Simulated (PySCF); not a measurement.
# In(CNMe)Me3: 2 charge schemes on one density

In(CNMe)Me3, C5H12InN.
Cartesian coordinates in Å at the PBE0-D3(BJ)/def2-SVP level; atoms count from 1:
```
atom  x, y, z in Å
In1    0.0127    0.0035   -1.2624
C2     0.0538   -0.0152    1.2140
N3     0.0249   -0.0180    2.3775
C4    -0.0214   -0.0210    3.7846
H5     0.4829    0.8739    4.1756
H6     0.4807   -0.9187    4.1718
H7    -1.0678   -0.0206    4.1212
C8     2.1786    0.0150   -1.5613
H9     2.4107   -0.0480   -2.6363
H10    2.6542   -0.8455   -1.0660
H11    2.6328    0.9392   -1.1725
C12   -1.0901    1.8825   -1.4580
H13   -1.1645    2.1681   -2.5193
H14   -0.5809    2.7015   -0.9269
H15   -2.1135    1.7913   -1.0629
C16   -1.0886   -1.8725   -1.4861
H17   -2.0581   -1.8270   -0.9662
H18   -0.5188   -2.7274   -1.0908
H19   -1.2904   -2.0676   -2.5513
```

Density: PBE0/pcSseg-1 (def2-TZVP on In) (PySCF); schemes: Mulliken and ESP-fitted. Isolated species at its PBE0-D3(BJ)/def2-SVP geometry, gas phase. Atoms past krypton carry effective core potentials; spin–orbit coupling is left out.

Q: Tabulate the Mulliken and ESP-fitted charges.

A: In e:

```json
{"atom": "In1", "environment": "indium bonded to 4 C", "Mulliken": "+0.605", "ESP-fitted": "+0.896"}
{"atom": "C2", "environment": "carbon bonded to In and N", "Mulliken": "+0.132", "ESP-fitted": "-0.218"}
{"atom": "N3", "environment": "nitrogen bonded to 2 C", "Mulliken": "-0.435", "ESP-fitted": "+0.256"}
{"atom": "C4", "environment": "carbon bonded to N and 3 H", "Mulliken": "-0.061", "ESP-fitted": "-0.437"}
{"atom": "H5", "environment": "hydrogen on C4", "Mulliken": "+0.160", "ESP-fitted": "+0.189"}
{"atom": "H6", "environment": "hydrogen on C4", "Mulliken": "+0.160", "ESP-fitted": "+0.189"}
{"atom": "H7", "environment": "hydrogen on C4", "Mulliken": "+0.160", "ESP-fitted": "+0.190"}
{"atom": "C8", "environment": "carbon bonded to In and 3 H", "Mulliken": "-0.629", "ESP-fitted": "-0.825"}
{"atom": "H9", "environment": "hydrogen on C8", "Mulliken": "+0.134", "ESP-fitted": "+0.162"}
{"atom": "H10", "environment": "hydrogen on C8", "Mulliken": "+0.127", "ESP-fitted": "+0.152"}
{"atom": "H11", "environment": "hydrogen on C8", "Mulliken": "+0.128", "ESP-fitted": "+0.154"}
{"atom": "C12", "environment": "carbon bonded to In and 3 H", "Mulliken": "-0.628", "ESP-fitted": "-0.810"}
{"atom": "H13", "environment": "hydrogen on C12", "Mulliken": "+0.134", "ESP-fitted": "+0.158"}
{"atom": "H14", "environment": "hydrogen on C12", "Mulliken": "+0.126", "ESP-fitted": "+0.147"}
{"atom": "H15", "environment": "hydrogen on C12", "Mulliken": "+0.128", "ESP-fitted": "+0.149"}
{"atom": "C16", "environment": "carbon bonded to In and 3 H", "Mulliken": "-0.628", "ESP-fitted": "-0.793"}
{"atom": "H17", "environment": "hydrogen on C16", "Mulliken": "+0.126", "ESP-fitted": "+0.144"}
{"atom": "H18", "environment": "hydrogen on C16", "Mulliken": "+0.128", "ESP-fitted": "+0.144"}
{"atom": "H19", "environment": "hydrogen on C16", "Mulliken": "+0.134", "ESP-fitted": "+0.153"}
```

Mean size of the charges over all atoms: ESP-fitted 0.325 e, Mulliken 0.251 e. Each set sums to the total charge, 0, to within 0.001 e. The ESP scheme is a least-squares fit of atom-centred charges to the potential on four shells outside the van der Waals surface, with the total charge fixed. The Mulliken scheme gives each basis function's population to the atom it is centred on and halves the overlap population of two atoms between them.

Lowest charge. All schemes agree: Mulliken C8 (-0.629); ESP-fitted C8 (-0.825).

Highest charge. All schemes agree: Mulliken In1 (+0.605); ESP-fitted In1 (+0.896).

Q: How many electrons does the ESP-fitted scheme count on C16?

A: Z − q = 6 − (-0.793) = 6.793.

Q: Sum the charges by element, for elements with more than one atom.

A: 
```json
{"element": "C", "atoms": "5", "Mulliken": "-1.814", "ESP-fitted": "-3.084"}
{"element": "H", "atoms": "12", "Mulliken": "+1.643", "ESP-fitted": "+1.931"}
```

These values come from a run that also computed NMR shieldings. The run took 2.7 min wall, 2.1 min CPU (with the writing of density and orbital grids) on one thread of an Intel Xeon at 2.50 GHz, on a shared host, and the process peaked at 1.1 GiB of memory.
